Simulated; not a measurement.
All-electron atom: Lv in [Rn] 5f14 6d10 7s2 7p4 (a chosen configuration; the ground configuration is not known).

Calculated with a radial shooting solver on a logarithmic mesh with Libxc functionals: scalar-relativistic Kohn-Sham, revPBE, spin-unpolarised, spherical densities, point nucleus.

Energy parts (eV):
part                       energy
total                 -1412498.26
kinetic                1997387.51
electron-nucleus      -3883003.54
Hartree                 493153.37
exchange-correlation    -20035.60

Orbitals (lengths in bohr, moments of r in powers of bohr; r(90%) holds 90 % of the orbital's charge):
orbital  occ.  eigenvalue (eV)  r(90%)
1s          2        -214651.5  0.0174
2s          2        -44571.61  0.0605
2p          6        -32100.74  0.0654
3s          2        -12045.30   0.148
3p          6        -8746.109   0.168
3d         10        -6981.780   0.160
4s          2        -3511.877   0.305
4p          6        -2450.758   0.352
4d         10        -1780.715   0.372
4f         14        -1177.803   0.363
5s          2        -952.0704   0.588
5p          6        -597.1069   0.696
5d         10        -349.5416   0.794
5f         14        -125.5146   0.955
6s          2        -194.3417    1.17
6p          6         -94.1486    1.49
6d         10         -26.2565    2.06
7s          2         -21.9740    2.78
7p          4          -5.1155    4.57

The highest occupied level is 7p at -5.116 eV. Summed over all electrons, <r^2> = 97.16 bohr^2, which gives a Langevin (diamagnetic) susceptibility term of -77 x 10^-6 cm^3/mol.

Run on one thread of a shared host, so times are rough (Intel(R) Xeon(R) Platinum 8375C CPU @ 2.90GHz): 0.28 s of CPU time, 0.28 s wall, 15 iterations on 2728 mesh points.
